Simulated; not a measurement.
Results of a calculation; reference values are marked as such.
Exchange energies: the exact (Fock) value of the Kohn-Sham orbitals and density-functional approximations, as 100 (|E| - |E exact|)/|E exact|, negative where the magnitude is too small. Species: Ti19+ [He] 2s1; Og [Rn] 5f14 6d10 7s2 7p6. Code: a radial shooting solver on a logarithmic mesh with Libxc functionals. Model: non-relativistic Kohn-Sham, exchange-only LDA, spin-polarised, spherical densities, point nucleus. Every spin shell is full or empty, so the densities are truly spherical. Functionals are evaluated on that one density, not self-consistently.

[
 {"functional": "exact (hartree)", "Ti19+": "-15.4715", "Og": "-645.552"},
 {"functional": "LDA", "Ti19+": "-13.19", "Og": "-3.22"},
 {"functional": "PBEsol", "Ti19+": "-5.61", "Og": "-1.57"},
 {"functional": "PW86", "Ti19+": "+0.32", "Og": "-0.54"},
 {"functional": "WC", "Ti19+": "-3.35", "Og": "-0.56"},
 {"functional": "G96", "Ti19+": "-0.16", "Og": "+0.45"},
 {"functional": "APBE", "Ti19+": "+0.16", "Og": "+0.14"},
 {"functional": "SCAN", "Ti19+": "-0.24", "Og": "-0.09"},
 {"functional": "r2SCAN", "Ti19+": "-0.29", "Og": "-0.30"}
]

Of two timed runs behind this, the shorter needed 0.1 s of wall time and the longer 0.51 s, on one thread (processor not recorded).
